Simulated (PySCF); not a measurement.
Several orderings of computed values.

Species are written as SMILES; each is one conformer at its optimised geometry, gas phase, non-relativistic unless stated. Electronic properties by PySCF.

The conformers computed, where there is a choice (atom-mapped SMILES and torsion angles):
- `[O:1]=[C:2]([F:3])/[CH:4]=[CH:5]\[C:6]([F:7])([F:8])[F:9]`: O1–C2–C4–C5 0°, C4–C5–C6–F7 180°
- `[H]/[N:1]=[CH:2]/[CH2:3][c:4]1[cH:5][cH:6][n:7][n:8][cH:9]1`: N1–C2–C3–C4 116°, C2–C3–C4–C5 -96°
- `[OH:1][CH2:2][PH:3][CH:4]1[CH2:5][CH2:6]1`: O1–C2–P3–C4 -72°, C2–P3–C4–C5 102°, H–O1–C2–P3 -60°
- `[cH:1]1[cH:2][n:3][c:4]([CH:5]2[CH2:6][CH2:7]2)[n:8][n:9]1`: N3–C4–C5–C6 -33°
- `[O:1]=[P:2]1([C:3]([F:4])([F:5])[F:6])[CH2:7][CH2:8][CH2:9]1`: O1–P2–C3–F4 59°
- `[CH2:1]=[CH:2][P:3]([CH3:4])([CH3:5])=[O:6]`: C1–C2–P3–C4 125°
- `[CH3:1][CH2:2][PH:3][C:4]([CH3:5])=[O:6]`: C1–C2–P3–C4 128°, C2–P3–C4–C5 -164°
- `[CH2:1]=[CH:2][c:3]1[cH:4][c:5]([CH3:6])[n:7][n:8][n:9]1`: C1–C2–C3–C4 180°
- `[PH2:1][SiH:2]1[CH2:3][CH2:4]1`: H–P1–Si2–C3 -162°, H–P1–Si2–C3 106°
- `[CH2:1]=[C:2]([F:3])[Si:4]1([CH3:5])[SiH2:6][O:7][SiH2:8]1`: C1–C2–Si4–C5 0°

The conformers of `FC1=CP(P)CC1` aren't listed.

Question: Rank by HOMO–LUMO gap, lowest first (B3LYP/def2-SVPD at GFN2-xTB geometries).
A. `c1cnc(C2CC2)nn1`
B. `O=C(F)/C=C\C(F)(F)F`
C. `P(C1CC1)CO`
D. `O=P1(C(F)(F)F)CCC1`
E. `[H]/N=C/Cc1ccnnc1`

Answer: A (4.27 eV), E (4.63 eV), B (6.04 eV), C (6.86 eV), D (8.19 eV).

Give the two extremes of that set in kcal/mol.

`c1cnc(C2CC2)nn1`: 99 kcal/mol; `O=P1(C(F)(F)F)CCC1`: 189 kcal/mol.

Question: Rank by static isotropic polarisability, highest first (B3LYP/def2-SVPD at GFN2-xTB geometries).
A. `O=C(F)/C=C\C(F)(F)F`
B. `O=P1(C(F)(F)F)CCC1`
C. `FC1=CP(P)CC1`
D. `CP(C=C)(=O)C`
E. `CCPC(C)=O`

Answer: C (97.5 au), E (80.3 au), D (76.1 au), B (73.1 au), A (54.4 au).

Question: Rank by electronic spatial extent ⟨r²⟩ about the centre of nuclear charge, lowest first (B3LYP/def2-SVPD at GFN2-xTB geometries).
A. `[H]/N=C/Cc1ccnnc1`
B. `C=CC1=NN=NC(C)=C1`
C. `C1=CN=C(C2CC2)N=N1`
D. `CCPC(C)=O`
E. `FC(P1(=O)CCC1)(F)F`
F. `P[SiH]1CC1`
G. `C(PC1CC1)O`
H. `C=C(F)[Si]1(C)[SiH2]O[SiH2]1`

Answer: F (589 bohr²), G (841 bohr²), D (909 bohr²), C (1134 bohr²), E (1199 bohr²), B (1240 bohr²), A (1265 bohr²), H (1709 bohr²).

Give the two extremes of that set in Å².

`P[SiH]1CC1`: 165 Å²; `C=C(F)[Si]1(C)[SiH2]O[SiH2]1`: 479 Å².

Question: Rank by HOMO energy, highest first (B3LYP/def2-SVPD at GFN2-xTB geometries).
A. `P(CO)C1CC1`
B. `O=P1(C(F)(F)F)CCC1`
C. `FC1=CP(P)CC1`
D. `C=C(F)[Si]1(C)[SiH2]O[SiH2]1`
E. `CCPC(C)=O`
F. `C1=CN=C(C2CC2)N=N1`
G. `O=C(F)/C=C\C(F)(F)F`

Answer: C (-6.15 eV), F (-6.46 eV), E (-6.66 eV), A (-6.87 eV), D (-7.07 eV), B (-8.18 eV), G (-9.30 eV).

Question: Rank by smallest rotational constant, lowest first (GFN2-xTB).
A. `CCPC(C)=O`
B. `c1cnc(C2CC2)nn1`
C. `[H]/P=C(/C)[SiH3]`
D. `[H]/N=C/Cc1ccnnc1`
E. `C=CP(C)(C)=O`
F. `P[SiH]1CC1`

Answer: D (0.915 GHz), B (1.043 GHz), A (1.403 GHz), C (2.086 GHz), E (2.199 GHz), F (2.344 GHz).

Give the two extremes of that set in cm⁻¹.

`[H]/N=C/Cc1ccnnc1`: 0.0305 cm⁻¹; `P[SiH]1CC1`: 0.0782 cm⁻¹.

Question: Rank by dipole moment, lowest first (B3LYP/def2-SVPD at GFN2-xTB geometries).
A. `C=C([Si]1([SiH2]O[SiH2]1)C)F`
B. `C1(PCO)CC1`
C. `n1nccc(c1)C/C=N/[H]`
D. `c1cnc(C2CC2)nn1`
E. `CCPC(C)=O`
F. `O=P1(C(F)(F)F)CCC1`
G. `C=CC1=NN=NC(C)=C1`

Answer: B (0.66 D), E (1.84 D), D (2.53 D), A (3.04 D), C (3.30 D), F (4.67 D), G (5.04 D).

Cost: 12 timed runs behind this (inputs of 11 to 17 atoms) took 16 s to 2.1 min of wall time each (median 48 s), on one thread of various Arm Neoverse and Intel Xeon processors (where recorded). Some hosts were shared with other jobs.
